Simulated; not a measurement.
Reaction (formal exchange of groups at the Al–Zn bond): `[CH3][AlH][Zn][CH3]` + `C#COC=C` → `C#C[O][AlH][CH3]` + `C=[CH][Zn][CH3]`

Program: an electronic-structure code. Geometries: PBE0-D4/def2-TZVP. ΔE: electronic, gas phase. CCSD(T)/CBS adds triple-zeta CCSD(T) − MP2 to the extrapolated MP2 energy (def2 sets, frozen cores). Functionals use def2-TZVPP. B3LYP here is the variant with VWN-RPA as its local correlation; programs differ in this. Scalar relativity is left out up to krypton. One conformer a species, not always the lowest.

| level | ΔE (kJ/mol) | difference from CCSD(T)/CBS |
| --- | --- | --- |
| PBE0-D4 | -170.4 | 18.0 |
| B2PLYP | -190.6 | -2.2 |
| PBE | -164.8 | 23.6 |
| r2SCAN | -183.9 | 4.5 |
| PBE0 | -169.8 | 18.6 |
| B3LYP | -181.5 | 6.9 |
| MP2/def2-TZVPP | -204.5 | -16.1 |
| SCS-MP2/def2-TZVPP | -199.3 | -10.9 |
| CCSD/def2-TZVPP | -189.9 | -1.5 |
| CCSD(T)/def2-TZVPP | -189.3 | -0.9 |
| HF/def2-QZVPP | -188.1 | 0.3 |
| MP2/def2-QZVPP | -204.7 | -16.3 |
| SCS-MP2/def2-QZVPP | -199.6 | -11.2 |
| HF/CBS(def2) | -188.4 | 0.0 |
| MP2/CBS(def2) | -203.6 | -15.2 |
| CCSD/CBS(def2) | -189.0 | -0.6 |
| CCSD(T)/CBS | -188.4 | 0 |

Largest T1 diagnostic among the species: 0.014.

In def2-TZVPP, CCSD(T) changes the Hartree–Fock value by −3.3 kJ/mol (the triples alone add +0.5 kJ/mol) and MP2 by −18.5 kJ/mol. From PBE to PBE0 (25 % exact exchange), in def2-TZVPP and without D4, ΔE moves by −5.0 kJ/mol.

CCSD(T)/CBS has its own doubt, a few kJ/mol, so smaller differences from it don't rank the levels.

Wall-clock times of runs on species here (9 to 11 atoms): PBE0-D4/def2-TZVPP single point (4 runs), 1.4 to 4.3 s each on 2 to 4 threads; CCSD(T)/def2-TZVPP single point (2 runs), 77 s to 9.4 min each on 2 threads. They ran on various AMD EPYC and Arm Neoverse processors (where recorded). Some hosts were shared with other jobs. The program was a development build.
